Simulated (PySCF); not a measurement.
K, charge +1, singlet.

Input for PySCF:
```python
from pyscf import gto, scf, dft

mol = gto.M(
    atom='''
K     0.00000000    0.00000000    0.00000000
''',
    basis='def2-sv(p)',
    charge=1,
    verbose=4,
)

mf = dft.RKS(mol)
mf.xc = 'm06l'
mf.kernel()
```

Question: What does this run give for the number of basis functions, HOMO energy, HOMO-LUMO gap?

Answer: 
The number of basis functions comes out as 24 and the HOMO energy is -25.73 eV. The HOMO-LUMO gap is 19.89 eV.
